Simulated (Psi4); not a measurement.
CaCl2, singlet, geometry from GFN2-xTB (which is strongly bent here, whereas the free molecule is linear or nearly so, with little or no dipole moment).

Here is a job for Psi4.
```
memory 2 GB

molecule {
0 1
  Ca    0.20833325   -0.77248415   -0.00231624
  Cl    1.27221329    0.83465715   -1.36523888
  Cl   -1.51731124    0.07414773    1.36796387
}

set basis 6-311g**

energy('scf')
print_variables()
```

**Question.** Estimate the dipole moment that HF/6-311G** in Psi4 1.11 returns for this input.

**Answer.** 8.73 D

**Question.** Estimate the nuclear repulsion energy that HF/6-311G** returns for this input.

**Answer.** 190.8754 Eh

**Question.** Estimate the number of basis functions that HF/6-311G** returns for this input.

**Answer.** 91
